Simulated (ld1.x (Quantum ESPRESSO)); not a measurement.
# PBE TM dataset for H, non-relativistic all-electron reference.

Input for ld1.x (Quantum ESPRESSO) 7.5:

```
&input
   title='H', zed=1., rel=0, dft='PBE', iswitch=3,
   config='1s1 2p-2',
   nld=2, rlderiv=1.50, eminld=-2.0, emaxld=5.0, deld=0.02
 /
 &inputp
   pseudotype=2, tm=.true., lloc=0,
   nlcc=.false.,
   file_pseudopw='H.UPF', file_wfcaegen='ae.wfc', file_wfcncgen='nc.wfc', file_beta='beta', file_chi='chi'
 /
2
2P  2  1  -2.00  -0.05  1.35  1.35  0.0
1S  1  0   1.00   0.00  1.25  1.25  0.0
 &test
   configts(1)='1s1'
 /
```

Command:

```bash
ld1.x < H.in > H.out
```

The program printed (shortened: banner, matrices, multipoles, cross overlaps and the repeated all-electron block are left out):

```
Program LD1 v.7.5
     --------------------------- All-electron run ----------------------------

     H

     atomic number is  1.00
     dft =PBE   lsd =0 sic =0 latt =0  beta=0.20 tr2=1.0E-14
     Exchange-correlation= PBE
                           (   1   4   3   4   0   0   0)
     mesh = 929 r(mesh) =  99.48432 a.u. xmin = -7.00 dx = 0.01250
     1 Ry =  13.60569312 eV

     n l     nl                  e(Ry)          e(Ha)          e(eV)
     1 0     1S 1( 1.00)        -0.4772        -0.2386        -6.4927

     final scf error:  4.0E-17 reached in  43 iterations

     Etot =      -0.917874 Ry,      -0.458937 Ha,     -12.488311 eV

     Ekin =       0.894488 Ry,       0.447244 Ha,      12.170135 eV
     Encl =      -1.889246 Ry,      -0.944623 Ha,     -25.704507 eV
     Eh   =       0.579617 Ry,       0.289809 Ha,       7.886098 eV
     Exc  =      -0.502733 Ry,      -0.251367 Ha,      -6.840036 eV

     normalization and overlap integrals

     s(1S/1S) =  1.000000  <r> =   1.6358  <r2> =    3.6635  r(max) =   1.0253

     ------------------------ End of All-electron run ------------------------

     --------------------- Generating NC pseudopotential ---------------------

      Generating local pot.: lloc=0, matching radius rcloc =   1.2500

      Wfc   2P  rcut= 1.350  Using Troullier-Martins method

     ------------------- End of pseudopotential generation -------------------

     Computing logarithmic derivative in   1.50121
     Computing logarithmic derivative in   1.50121
     Computing the partial wave expansion
       no projector for channel:   0
     R is outside the sphere for l=    1 j= 0.00

     ---------------------- Testing the pseudopotential ----------------------

     H

     atomic number is  1.00   valence charge is  1.00
     dft =PBE   lsd =0 sic =0 latt =0  beta=0.20 tr2=1.0E-14
     mesh = 929 r(mesh) =  99.48432 xmin = -7.00 dx = 0.01250

     n l     nl             e AE (Ry)        e PS (Ry)    De AE-PS (Ry)
     1 0     1S   1( 1.00)       -0.47720       -0.47720       -0.00000

     eps = 5.0E-15  iter = 16

     Etot =      -0.917874 Ry,      -0.458937 Ha,     -12.488311 eV
     Etotps =    -0.916828 Ry,      -0.458414 Ha,     -12.474080 eV

     Ekin =       0.865413 Ry,       0.432707 Ha,      11.774545 eV
     Encl =      -1.859672 Ry,      -0.929836 Ha,     -25.302121 eV
     Ehrt =       0.578328 Ry,       0.289164 Ha,       7.868558 eV
     Ecxc =      -0.500898 Ry,      -0.250449 Ha,      -6.815062 eV

     ---------------------- End of pseudopotential test ----------------------
```

Generation and configuration tests took about 1.3 s on one core of a shared server CPU.

Transferability test of the new file with ld1.x, input:

```
&input
   title='H', zed=1., rel=0, dft='PBE', iswitch=2,
   config='1s1 2p-2'
 /
 &test
   file_pseudo='H.UPF', nconf=2,
   configts(1)='1s1',
   configts(2)='1s0.5'
 /
```

```bash
ld1.x < H.test.in > H.test.out
```

Pseudopotential blocks of its output, shortened (energy terms left out):

```
     ---------------------- Testing the pseudopotential ----------------------

     n l     nl             e AE (Ry)        e PS (Ry)    De AE-PS (Ry)
     1 0     1S   1( 1.00)       -0.47720       -0.47720       -0.00000

     eps = 5.0E-15  iter = 16

     Etot =      -0.917874 Ry,      -0.458937 Ha,     -12.488311 eV
     Etotps =    -0.916828 Ry,      -0.458414 Ha,     -12.474080 eV

     ---------------------- End of pseudopotential test ----------------------

          ---------------------- Testing the pseudopotential ----------------------

     n l     nl             e AE (Ry)        e PS (Ry)    De AE-PS (Ry)
     1 0     1S   1( 0.50)       -0.93202       -0.93134       -0.00068

     eps = 8.0E-15  iter = 14

     Etot =      -0.567894 Ry,      -0.283947 Ha,      -7.726585 eV
     Etotps =    -0.566960 Ry,      -0.283480 Ha,      -7.713880 eV
     dEtot_ae =       0.349980 Ry
     dEtot_ps =       0.349868 Ry,   Delta E=       0.000112 Ry

     ---------------------- End of pseudopotential test ----------------------
```
